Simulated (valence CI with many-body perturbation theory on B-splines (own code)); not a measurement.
# E1 transitions of At LXXIX

Method: valence CI with perturbative core correlation (CI+MBPT): five valence electrons over a frozen Dirac-Fock core [He], a basis of 11 s, 11 p, 10 d, 8 f, 5 g, 2 h functions for each j, with the one-electron correlation potential Σ1 (screened to all orders), the two-electron term Σ2, the three-electron term Σ3, Breit, model QED; selected single and double excitations, second order for the rest, scaled by the run's own slope (own B-spline code, finite nucleus).

No measured spectrum was set against this ion. As an estimate, large intervals hold to a few tenths of a per cent, small ones and those within an open d or f shell to about a per cent. Among the levels kept, up to 7900 cm⁻¹ of a level comes from second order outside the variational space, and about a tenth of that is noise between levels of different J, which matters for small intervals.

Lines 201 to 250 of 600 in falling wavelength, among levels below 18930 eV, chosen from the strongest by gf and those to the six lowest levels. Wavelengths and rates use the calculated energies. Electric multipoles are in the length gauge with retardation, E1 and E2 with the static RPA response of the core. Weak lines are less certain than strong ones. Lines between different terms over intervals too small for the method are left out, as are lines whose strength nearly cancels. The highest levels of a list are the least certain.

Levels are named by their leading jj configuration (3d3/2^4 stands for four electrons in 3d with j = 3/2), which in mixed levels can hold well under half, so a name can repeat and another be missing. Letters in brackets count levels of one name in rising energy.

| λ vac (Å) | Upper | Lower | A (s⁻¹) | log gf | Branch % |
| --- | --- | --- | --- | --- | --- |
| 4.004 | (2s 2p1/2 2p3/2^2 3p1/2) J=7/2 | (2s^2 2p1/2 2p3/2 3p1/2) J=5/2 | 1.17e+13 | -0.65 | 1.3 |
| 3.989 | (2s 2p1/2 2p3/2^2 3d5/2) J=7/2 [b] | (2s^2 2p1/2 2p3/2 3d5/2) J=5/2 [b] | 5.14e+12 | -1.01 | 0.2 |
| 3.982 | (2s 2p1/2^2 2p3/2^2) J=5/2 | (2s^2 2p1/2^2 2p3/2) J=3/2 | 1.20e+13 | -0.77 | 99.4 |
| 3.981 | (2s 2p1/2 2p3/2^2 3s) J=5/2 [b] | (2s^2 2p1/2 2p3/2 3s) J=3/2 [b] | 7.26e+12 | -0.99 | 1.4 |
| 3.977 | (2p1/2^2 2p3/2^2 3p3/2) J=5/2 | (2s 2p1/2^2 2p3/2 3p3/2) J=3/2 [b] | 2.09e+13 | -0.53 | 2.9 |
| 3.968 | (2s 2p1/2 2p3/2^2 3d5/2) J=7/2 [b] | (2s^2 2p1/2 2p3/2 3d5/2) J=5/2 [a] | 5.40e+12 | -0.99 | 0.2 |
| 3.966 | (2s 2p1/2 2p3/2^3) J=3/2 [a] | (2s^2 2p1/2 2p3/2^2) J=5/2 | 1.24e+12 | -1.93 | 3.2 |
| 3.952 | (2p1/2^2 2p3/2^2 3s) J=5/2 | (2s 2p1/2^2 2p3/2 3s) J=3/2 [b] | 3.06e+13 | -0.37 | 19.1 |
| 3.950 | (2p1/2^2 2p3/2^2 3p3/2) J=7/2 | (2s 2p1/2^2 2p3/2 3p3/2) J=5/2 [b] | 3.68e+13 | -0.16 | 5.4 |
| 3.949 | (2p1/2^2 2p3/2^2 3p3/2) J=5/2 | (2s 2p1/2^2 2p3/2 3p3/2) J=5/2 [b] | 7.41e+12 | -0.98 | 1.0 |
| 3.942 | (2p1/2^2 2p3/2^2 3p1/2) J=5/2 | (2s 2p1/2^2 2p3/2 3p1/2) J=3/2 [b] | 3.57e+13 | -0.30 | 2.3 |
| 3.941 | (2p1/2^2 2p3/2^2 3p1/2) J=3/2 | (2s 2p1/2^2 2p3/2 3p1/2) J=1/2 | 3.04e+13 | -0.55 | 1.9 |
| 3.937 | (2s 2p1/2 2p3/2^3) J=3/2 [a] | (2s^2 2p1/2 2p3/2^2) J=3/2 | 3.73e+13 | -0.46 | 95.5 |
| 3.937 | (2s 2p1/2 2p3/2^2 3p3/2) J=5/2 [b] | (2s^2 2p1/2 2p3/2 3p3/2) J=3/2 [a] | 1.41e+13 | -0.71 | 1.7 |
| 3.935 | (2p1/2^2 2p3/2^2 3s) J=3/2 | (2s 2p1/2^2 2p3/2 3s) J=3/2 [b] | 1.45e+13 | -0.87 | 2.6 |
| 3.920 | (2p1/2^2 2p3/2^2 3s) J=3/2 | (2s 2p1/2^2 2p3/2 3s) J=1/2 | 2.93e+13 | -0.57 | 5.3 |
| 3.914 | (2s 2p1/2 2p3/2^2 3p3/2) J=3/2 [e] | (2s^2 2p1/2 2p3/2 3p3/2) J=1/2 [b] | 1.08e+13 | -1.00 | 2.2 |
| 3.911 | (2s 2p1/2 2p3/2^3) J=5/2 | (2s^2 2p1/2 2p3/2^2) J=5/2 | 3.63e+13 | -0.30 | 93.4 |
| 3.901 | (2s 2p1/2 2p3/2^2 3p3/2) J=7/2 [c] | (2s^2 2p1/2 2p3/2 3p3/2) J=5/2 [b] | 1.39e+13 | -0.60 | 2.3 |
| 3.897 | (2s 2p1/2 2p3/2^2 3p3/2) J=5/2 [c] | (2s^2 2p1/2 2p3/2 3p3/2) J=3/2 [b] | 1.53e+13 | -0.68 | 2.3 |
| 3.894 | (2s 2p1/2 2p3/2^2 3d5/2) J=7/2 [c] | (2s^2 2p1/2 2p3/2 3d5/2) J=5/2 [b] | 1.16e+13 | -0.68 | 8.0 |
| 3.893 | (2s 2p1/2 2p3/2^2 3d5/2) J=9/2 [c] | (2s^2 2p1/2 2p3/2 3d5/2) J=7/2 [b] | 1.57e+13 | -0.45 | 16.5 |
| 3.890 | (2s 2p1/2 2p3/2^3) J=1/2 | (2s^2 2p1/2 2p3/2^2) J=1/2 | 2.60e+13 | -0.93 | 27.1 |
| 3.886 | (2s 2p1/2 2p3/2^2 3d5/2) J=7/2 [d] | (2s^2 2p1/2 2p3/2 3d5/2) J=7/2 [b] | 9.19e+12 | -0.78 | 2.4 |
| 3.885 | (2s 2p1/2 2p3/2^2 3p3/2) J=3/2 [d] | (2s^2 2p1/2 2p3/2 3p3/2) J=3/2 [b] | 2.61e+13 | -0.63 | 7.5 |
| 3.884 | (2s 2p1/2 2p3/2^2 3d5/2) J=5/2 [d] | (2s^2 2p1/2 2p3/2 3d5/2) J=5/2 [b] | 1.96e+13 | -0.57 | 1.6 |
| 3.884 | (2s 2p1/2 2p3/2^3) J=5/2 | (2s^2 2p1/2 2p3/2^2) J=3/2 | 2.42e+12 | -1.48 | 6.2 |
| 3.883 | (2s 2p1/2^2 2p3/2 3d5/2) J=7/2 [b] | (2s^2 2p1/2^2 3d5/2) J=5/2 | 4.47e+13 | -0.09 | 5.6 |
| 3.883 | (2s 2p1/2 2p3/2^2 3d5/2) J=3/2 [d] | (2s^2 2p1/2 2p3/2 3d5/2) J=1/2 | 1.83e+13 | -0.78 | 3.5 |
| 3.883 | (2s 2p1/2 2p3/2^2 3d5/2) J=3/2 [c] | (2s^2 2p1/2 2p3/2 3d5/2) J=3/2 [b] | 1.49e+13 | -0.87 | 0.5 |
| 3.883 | (2s 2p1/2 2p3/2^3) J=3/2 [b] | (2s^2 2p1/2 2p3/2^2) J=1/2 | 2.43e+13 | -0.66 | 25.6 |
| 3.881 | (2s 2p1/2^2 2p3/2 3p3/2) J=5/2 [b] | (2s^2 2p1/2^2 3p3/2) J=3/2 | 4.93e+13 | -0.18 | 11.0 |
| 3.880 | (2p1/2 2p3/2^4) J=1/2 | (2s 2p1/2 2p3/2^3) J=3/2 [b] | 1.04e+14 | -0.33 | 66.5 |
| 3.879 | (2s 2p1/2 2p3/2^2 3d5/2) J=5/2 [e] | (2s^2 2p1/2 2p3/2 3d5/2) J=3/2 [b] | 1.93e+13 | -0.58 | 2.2 |
| 3.878 | (2p1/2^2 2p3/2^3) J=3/2 | (2s 2p1/2^2 2p3/2^2) J=3/2 | 7.68e+13 | -0.16 | 65.8 |
| 3.878 | (2s 2p1/2 2p3/2^2 3d3/2) J=3/2 [c] | (2s^2 2p1/2 2p3/2 3d3/2) J=5/2 [a] | 2.49e+13 | -0.65 | 4.9 |
| 3.878 | (2s 2p1/2 2p3/2^2 3d5/2) J=7/2 [e] | (2s^2 2p1/2 2p3/2 3d5/2) J=7/2 [b] | 2.47e+13 | -0.35 | 0.9 |
| 3.877 | (2s 2p1/2 2p3/2^2 3d3/2) J=3/2 [c] | (2s^2 2p1/2 2p3/2 3d3/2) J=3/2 [a] | 1.09e+13 | -1.01 | 2.1 |
| 3.877 | (2s 2p1/2 2p3/2^2 3d5/2) J=3/2 [d] | (2s^2 2p1/2 2p3/2 3d5/2) J=3/2 [b] | 1.12e+13 | -1.00 | 2.1 |
| 3.877 | (2p1/2^2 2p3/2^3) J=3/2 | (2s 2p1/2^2 2p3/2^2) J=1/2 | 1.82e+13 | -0.78 | 15.6 |
| 3.873 | (2s 2p1/2 2p3/2^2 3d5/2) J=7/2 [c] | (2s^2 2p1/2 2p3/2 3d5/2) J=5/2 [a] | 7.24e+12 | -0.89 | 5.0 |
| 3.873 | (2s 2p1/2^2 2p3/2 3d3/2) J=3/2 [b] | (2s^2 2p1/2^2 3d3/2) J=3/2 | 5.06e+13 | -0.34 | 12.9 |
| 3.873 | (2s 2p1/2 2p3/2^2 3p3/2) J=5/2 [e] | (2s^2 2p1/2 2p3/2 3p3/2) J=5/2 [b] | 3.92e+13 | -0.28 | 28.3 |
| 3.873 | (2p1/2 2p3/2^4) J=1/2 | (2s 2p1/2 2p3/2^3) J=1/2 | 5.04e+13 | -0.64 | 32.1 |
| 3.873 | (2s 2p1/2 2p3/2^2 3s) J=1/2 [a] | (2s^2 2p1/2 2p3/2 3s) J=3/2 [a] | 3.30e+13 | -0.83 | 9.9 |
| 3.870 | (2s 2p1/2 2p3/2^2 3p3/2) J=3/2 [f] | (2s^2 2p1/2 2p3/2 3p3/2) J=1/2 [b] | 1.76e+13 | -0.80 | 5.1 |
| 3.869 | (2s 2p3/2^4) J=1/2 | (2s^2 2p3/2^3) J=3/2 | 8.03e+13 | -0.44 | 99.0 |
| 3.868 | (2s 2p1/2^2 2p3/2 3d3/2) J=5/2 [b] | (2s^2 2p1/2^2 3d3/2) J=3/2 | 4.51e+13 | -0.22 | 22.1 |
| 3.868 | (2s 2p1/2^2 2p3/2 3p1/2) J=1/2 | (2s^2 2p1/2^2 3p1/2) J=1/2 | 5.27e+13 | -0.63 | 5.3 |
| 3.868 | (2s 2p1/2 2p3/2^2 3p3/2) J=3/2 [c] | (2s^2 2p1/2 2p3/2 3p3/2) J=5/2 [a] | 2.89e+13 | -0.59 | 8.6 |

Time and hardware: the calculation behind this took 1.9 min (wall time) on one thread of Arm Neoverse V2. The host was shared with other jobs, which can slow a run.
